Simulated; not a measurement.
All-electron atom: Es LXVI in [Ar] 3d10 4s2 4p4 (the NIST ground configuration).

Method: non-relativistic Kohn-Sham, PBE, spin-polarised, spherical densities, point nucleus; open shells are filled with parallel spins first (spin-orbit coupling, left out, can overturn this in heavy ions); relativity is left out, which matters for an element this heavy; computed with a radial shooting solver on a logarithmic mesh with Libxc functionals.

Energy parts (Ry):
part                        energy
total                  -53797.2816
kinetic                 53793.4233
electron-nucleus      -115676.1665
Hartree                  8739.4821
exchange-correlation     -654.0205

Orbitals (lengths in bohr, moments of r in powers of bohr; <r^-3> diverges for s and p1/2; r(90%) holds 90 % of the orbital's charge):
\begin{tabular}{lrrrrr}
orbital & occ. & eigenvalue (Ry) & r(90%) & <r^-3> & <r> \\ \hline
1s up & 1 & -8894.709 & 0.0271 & - & 0.01527 \\
1s down & 1 & -8894.491 & 0.0271 & - & 0.01527 \\
2s up & 1 & -1806.387 & 0.0973 & - & 0.06360 \\
2s down & 1 & -1806.275 & 0.0973 & - & 0.06359 \\
2p up & 3 & -1762.054 & 0.0863 & 35500 & 0.05358 \\
2p down & 3 & -1761.867 & 0.0863 & 35500 & 0.05358 \\
3s up & 1 & -667.2229 & 0.224 & - & 0.1544 \\
3s down & 1 & -667.0343 & 0.224 & - & 0.1543 \\
3p up & 3 & -646.2953 & 0.216 & 8560 & 0.1458 \\
3p down & 3 & -646.0794 & 0.216 & 8560 & 0.1458 \\
3d up & 5 & -608.2108 & 0.192 & 1568 & 0.1257 \\
3d down & 5 & -608.0173 & 0.192 & 1568 & 0.1257 \\
4s up & 1 & -338.7966 & 0.413 & - & 0.2943 \\
4s down & 1 & -337.8528 & 0.414 & - & 0.2944 \\
4p up & 3 & -329.1567 & 0.410 & 3042 & 0.2887 \\
4p down & 1 & -328.2203 & 0.410 & 3042 & 0.2888 \\
\end{tabular}

The highest occupied level is 4p down at -4465.7 eV. Spin moment in Bohr magnetons: 2. Summed over all electrons, <r^2> = 0.9860 bohr^2, which gives a Langevin (diamagnetic) susceptibility term of -0.781 x 10^-6 cm^3/mol. Virial ratio -V/T = 2.00007. For comparison, the ionisation energy in NIST's Atomic Spectra Database is 4620 eV (theoretical). In exact Kohn-Sham theory the highest level is minus the ionisation energy, but local and semilocal functionals leave it too shallow, through self-interaction and a potential that decays too fast; potentials with the right tail come closer.

The run behind this took 0.17 s of wall time on one thread (processor not recorded).
